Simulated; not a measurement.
PBE against CCSD(T) for Zn(OH). Each level is taken at its own relaxed geometries (where no basis is named, def2-TZVP; correlated levels with the program's default frozen cores; DFT functionals carry a dispersion term only where D3 is named; B3LYP without a tag has the VWN-RPA local term).

The structure compared is the lowest at CCSD(T) among those that both levels reach and that pass the checks made (modes over 15 cm⁻¹, clear bonding, no singlet with degenerate open orbitals and, where defined, T1 under 0.022 for singlets or 0.03 for open shells and <S²> within 0.1 of the pure value). Its geometry at CCSD(T):

```xyz
3

Zn    -0.9007    -0.7236    -0.7537
O      0.4501    -0.1130     0.2928
H      0.4506     0.8366     0.4610
```
Charge 0, spin multiplicity 2.

```
quantity                                              BLYP/6-31G*  B3LYP/6-31G*  PBE  r2SCAN  B3LYP (VWN5)   PBE0  CCSD(T)
----------------------------------------------------  -----------  ------------  ---  ------  ------------  -----  -------
mean O–H bond of the doublet (Å)                            0.984         0.971  [?]   0.965         0.965  0.961    0.964
mean O–Zn bond of the doublet (Å)                           1.797         1.786  [?]   1.818         1.844  1.823    1.814
highest mode of the doublet (cm⁻¹)                           3572          3748  [?]    3804          3794   3875     3827
harmonic zero-point energy of the doublet (kcal/mol)         7.02          7.30  [?]    7.28          7.24   7.39     7.28
```

**Question.** Estimate the withheld PBE values from the levels shown.

**Answer.** 
- mean O–H bond of the doublet (Å), PBE: 0.975
- mean O–Zn bond of the doublet (Å), PBE: 1.849
- highest mode of the doublet (cm⁻¹), PBE: 3688
- harmonic zero-point energy of the doublet (kcal/mol), PBE: 7.08

PBE − CCSD(T): mean O–H bond of the doublet (Å) +0.010; mean O–Zn bond of the doublet (Å) +0.034; highest mode of the doublet (cm⁻¹) -139; harmonic zero-point energy of the doublet (kcal/mol) -0.20.

Open shells are unrestricted. CCSD(T) started from a stationary point reached with PBE0/def2-TZVP. Only some starts were tried; other isomers or loose complexes may lie lower. Multiplicity 4 is left out (unconverged or unlike at the two levels, or too high above the lowest end found). Modes are matched by rank, not by symmetry. The multiplicity alone is fixed; the levels may sit in different spatial states. 

CCSD(T) is a level with limits of its own, so these are differences from it and not errors. Atoms up to krypton are treated without relativity. Differences are taken before rounding.
Like structures have the same bonds, angles within 12° and torsions within 30°; open shells and d-metal species must also agree within 0.045 Å and 12 % in the top mode, and such a diatomic may not be both longer by over 0.015 Å and stiffer by over 3 % at one level, to screen out the grossest mismatches of electronic state.
CCSD(T): Frozen core orbitals: 6, fewer than the noble-gas cores hold.
Bonds are judged by distance (1.2 times the sum of covalent radii, 1.32 for bridging hydrogen, 1.5 where pieces are held stiffly; atoms across a flat four-ring of two O, N, S or halogen bridges, and doubly bridged s-block atoms, are not joined).
